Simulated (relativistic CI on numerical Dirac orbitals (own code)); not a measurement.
One change at a time: Rg47+

Base calculation: Dirac-Coulomb-Breit CI, separate exchange-only KLI orbitals for each configuration, a model potential for QED, unscaled Slater integrals.

CI space (outside the closed core [Kr] 4d10): 4f14.5s2.5p2, 4f14.5s2.5p.5d, 4f14.5s.5p3, 4f14.5s2.5d2, 4f14.5p4, 4f14.5s2.5p.5f, 4f14.5s.5p2.5d, 4f14.5s2.5p.5g, 4f14.5s2.5f2, 4f14.5s.5p2.5f, 4f14.5p2.5d2, 4f12.5s2.5p4, 4f14.5s2.5d.5f, 4f14.5s.5p2.5g, 4f14.5s2.5p.6s, 4f14.5s.5p.5d2, 4f14.5p3.5d, 4f13.5s2.5p3, 4f14.5s2.5g2, 4f14.5s2.5d.6s, 4f13.5s.5p4, 4f14.5p2.5f2, 4f14.5s2.5d.5g, 4f14.5s2.5p.6p, 4f14.5s.5p.5d.5f, 4f14.5p3.5f, 4f14.5s2.5f.6s, 4f14.5s.5p.5d.6s, 4f14.5p3.6s, 4f14.5p2.5g2, 4f13.5s2.5p.5d2, 4f13.5s.5p3.5d, 4f14.5s.5p2.6s, 4f14.5s2.5p.6d, 4f13.5s2.5p2.5d, 4f14.5s2.5f.5g. Levels of other configurations are missing.

Variants: (1) configuration mixing switched off. Shifts of the energy above 4f14.5s2.5p2 3P_0, in eV, for the lowest level and the first level of each name with at least 55 % of one term (blank where a level changes its place among those of its configuration and J or its character, or is not in the variant):

```
               Level     Base    Δ(1)
   4f14.5s2.5p2 3P_0    0.000   0.000
   4f14.5s2.5p2 3P_1  250.075  +0.174
   4f14.5s2.5p2 1D_2  253.587  +0.444
4f14.5s2.5p.5d 3F°_2  416.766  -0.084
   4f14.5s2.5p2 3P_2  506.576  +1.287
   4f14.5s2.5p2 1S_0  514.702  +1.705
   4f14.5s.5p3 3D°_3  613.998  +1.222
   4f14.5s.5p3 3P°_0  618.537  +1.655
   4f14.5s.5p3 1D°_2  626.881  +2.470
 4f14.5s2.5p.5f 3G_3  669.349  +0.942
4f14.5s2.5p.5d 3P°_0  681.462  -0.752
4f14.5s2.5p.5d 3P°_1  681.870  +0.373
4f14.5s2.5p.5d 3F°_4  714.106  +0.447
4f14.5s2.5p.5d 3D°_3  730.400  +0.179
```

At this charge energies of transitions that change n are usually good to better than 1 %, and those within a shell (Δn = 0) to a few per cent.

Ionisation energy from the two ground configurations alone: base 2211.64 eV.

LS names give the leading component of a level, which can be under half, so a name can repeat, a term be missing and a line seem to break the LS rules.

Run times: of two timed runs behind this, the shorter took 4.6 s of wall time and the longer 4.8 s, on one thread (processor not recorded).
